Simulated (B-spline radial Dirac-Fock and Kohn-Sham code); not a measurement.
## Es⁵⁰⁺: M5-N45N45 lines in intermediate coupling

System: the Es⁵⁰⁺ ion, configuration [Kr] 4d10 4f3.

The run's input, task.json:

```json
{"items": [{
  "Z": 99,
  "q": 50,
  "cfg": [[1, 0, 2], [2, 0, 2], [2, 1, 6], [3, 0, 2], [3, 1, 6], [3, 2, 10], [4, 0, 2], [4, 1, 6], [4, 2, 10], [4, 3, 3]],
  "A": 252,
  "rrms": 5.8505,
  "do": ["binding", "quiet", "double"]
}]}
```

Command: `python xray_run.py task.json out`

These are calculated numbers from a radial finite-basis atomic code; the model is Dirac-Fock (average of configuration) total-energy differences with a finite nucleus, the Breit interaction including its frequency dependence, and self-energy and vacuum-polarisation corrections. The two-hole levels come from diagonalising the Coulomb interaction among the jj configurations; intensities are independent-particle Coulomb rates. Kinetic energies are from the vacuum level. No correlation. Open outer shells are spectators and are not coupled to the holes.

| kinetic energy (eV) | J | leading jj holes (weight) | leading LS term (weight) |
| --- | --- | --- | --- |
| 379.3 | 0 | N4N4 (1.00) | ³P0 (0.54) |
| 393.7 | 2 | N4N4 (1.00) | ³F2 (0.63) |
| 465.4 | 4 | N4N5 (1.00) | ¹G4 (0.84) |
| 466.3 | 1 | N4N5 (1.00) | ³P1 (1.00) |
| 468.8 | 2 | N4N5 (1.00) | ³P2 (0.51) |
| 474.5 | 3 | N4N5 (1.00) | ³F3 (1.00) |
| 533.2 | 0 | N5N5 (1.00) | ¹S0 (0.54) |
| 545.5 | 2 | N5N5 (1.00) | ¹D2 (0.48) |
| 550.6 | 4 | N5N5 (1.00) | ³F4 (0.84) |

The intensity is shared as follows: 550.6 eV 26.9 %, 465.4 eV 21.2 %, 545.5 eV 19.1 %, 474.5 eV 10.3 %, 468.8 eV 9.9 %, 466.3 eV 6.4 %, 533.2 eV 5.7 %, 393.7 eV 0.5 %, 379.3 eV 0.2 %.

The strongest line, by its leading LS label ³F4, lies at 550.6 eV. The mean weight of the leading component is 1.00 in jj and 0.71 in LS coupling, so jj labels describe these levels better.
